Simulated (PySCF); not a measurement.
Computed shifts of a molecule C₅H₆O₂, B3LYP/pcSseg-1 (PySCF), GIAO, gas phase, equivalent atoms averaged, in ppm (number of nuclei): ¹³C: 119.1 (1), 111.0 (1), 82.8 (1), 75.8 (1), 32.9 (1). ¹H: 6.60 (2), 6.43 (1), 2.74 (2), 2.07 (1). References: ¹³C against TMS (σ = 181.3 ppm); ¹⁷O against H2O (σ = 333.8 ppm); ¹H against TMS (σ = 31.68 ppm), references at their B3LYP-D3(BJ)/def2-TZVP geometries, non-relativistic. Geometry optimised at PBE0-D3(BJ)/def2-SVP. Other conformers were not sampled.

Question: Which structure fits?
(A) C=CC1OC(=C)O1
(B) Cc1coc(O)c1
(C) CC1=COC(=O)C1
(D) C#CCC1OCO1

Answer: D, C#CCC1OCO1
